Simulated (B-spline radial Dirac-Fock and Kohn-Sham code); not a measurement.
## Auger decay of the 4s hole in No²⁺

System: the No²⁺ ion, configuration 1s2 2s2 2p6 3s2 3p6 3d10 4s2 4p6 4d10 4f14 5s2 5p6 5d10 5f14 6s2 6p6, inside a Watson sphere of charge -2 and radius 2.4 Å (a model of the Madelung potential; inside it an electron's potential energy is raised by 12.0 eV).

These are calculated numbers from a B-spline atomic structure program; the model is one-electron (LDA, Dirac) transition rates at Dirac-Fock energies. Kinetic energies are configuration averages from the vacuum level; the two-hole energies are estimated from single-hole states.

```
transition  kinetic energy (eV)  width (meV)  share (%)
   N1-N2O4                11.32         1330        8.0
   N1-N2O5                27.66         2200       13.3
   N1-N3O1                102.2          750        4.5
   N1-N2O6                175.8         1160        7.0
   N1-N2O7                178.2         1250        7.6
   N1-N3O2                190.4          952        5.8
   N1-N3O3                302.1          658        4.0
   N1-N4O1                426.7          347        2.1
   N1-N3O4                432.5          529        3.2
   N1-N3O5                449.4          651        3.9
   N1-N5O1                500.8          476        2.9
   N1-N6N7                782.3          335        2.0
   N1-N6O1                929.7          416        2.5
   N1-N7O1                949.9          534        3.2
   N1-N6O3               1129.4          316        1.9
   N1-N7O3               1149.7          306        1.8
```

Coster-Kronig rates are the weakest part of this model and often come out 1.5 to 2.5 times too large. The listed channels hold 74 % of the non-radiative rate. Summed by principal shells, of 16.5 eV in all: NNO 81.3 %, NNP 7.9 %, NNN 6.9 %, NOO 3.4 %, NOP 0.5 %.
